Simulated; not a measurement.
Minus the highest occupied eigenvalue as an estimate of the ionisation energy, Ac20+ to Ac39+. The LB94 potential has the -1/r tail that LDA and GGA lack but no energy functional. Calculated with a radial shooting solver on a logarithmic mesh with Libxc functionals: Dirac Kohn-Sham, LB94 model potential, spin-unpolarised, spherical densities, finite nucleus; open shells fill j = l - 1/2 first; Fermi nuclear charge, rms radius 5.6697 fm.

species           configuration   HOMO  -e(HOMO) (eV)  <r> (bohr)  IE, NIST (eV)    kind
Ac20+             [Xe] 4f14 5d1  5d3/2         475.55       0.819            470  theory
Ac21+                 [Xe] 4f14  5p3/2         595.15       0.759            610  theory
Ac22+    [Kr] 4d10 4f14 5s2 5p5  5p3/2         625.93       0.752            640  theory
Ac23+    [Kr] 4d10 4f14 5s2 5p4  5p3/2         657.12       0.745            670  theory
Ac24+    [Kr] 4d10 4f14 5s2 5p3  5p3/2         688.74       0.738            710  theory
Ac25+    [Kr] 4d10 4f14 5s2 5p2  5p1/2         778.14       0.679            780  theory
Ac26+    [Kr] 4d10 4f14 5s2 5p1  5p1/2         812.89       0.673            820  theory
Ac27+        [Kr] 4d10 4f14 5s2  5s1/2         908.77       0.652            920  theory
Ac28+        [Kr] 4d10 4f14 5s1  5s1/2         945.33       0.648            950  theory
Ac29+            [Kr] 4d10 4f14  4f7/2         1083.0       0.364           1030  theory
Ac30+            [Kr] 4d10 4f13  4f7/2         1141.8       0.360           1100  theory
Ac31+            [Kr] 4d10 4f12  4f7/2         1201.8       0.356           1170  theory
Ac32+            [Kr] 4d10 4f11  4f7/2         1262.9       0.351           1240  theory
Ac33+            [Kr] 4d10 4f10  4f7/2         1325.1       0.347           1310  theory
Ac34+             [Kr] 4d10 4f9  4f7/2         1388.4       0.343           1380  theory
Ac35+             [Kr] 4d10 4f8  4f7/2         1452.8       0.340           1460  theory
Ac36+             [Kr] 4d10 4f7  4f7/2         1518.3       0.336           1530  theory
Ac37+             [Kr] 4d10 4f6  4f5/2         1596.8       0.329           1610  theory
Ac38+             [Kr] 4d10 4f5  4f5/2         1665.0       0.325           1680  theory
Ac39+             [Kr] 4d10 4f4  4f5/2         1734.2       0.322           1750  theory

Reference values: NIST Atomic Spectra Database (exp. = measured, semi-emp. = semi-empirical, theory = theoretical value adopted there). Spin polarisation and multiplet splitting are left out.

Beside tabulated values, note that spin-unpolarised runs miss the spin-polarisation part of the exchange energy of open shells.

Run times: 20 timed runs behind this needed 0.12 to 0.16 s of wall time each (median 0.13 s), on one thread (processor not recorded).
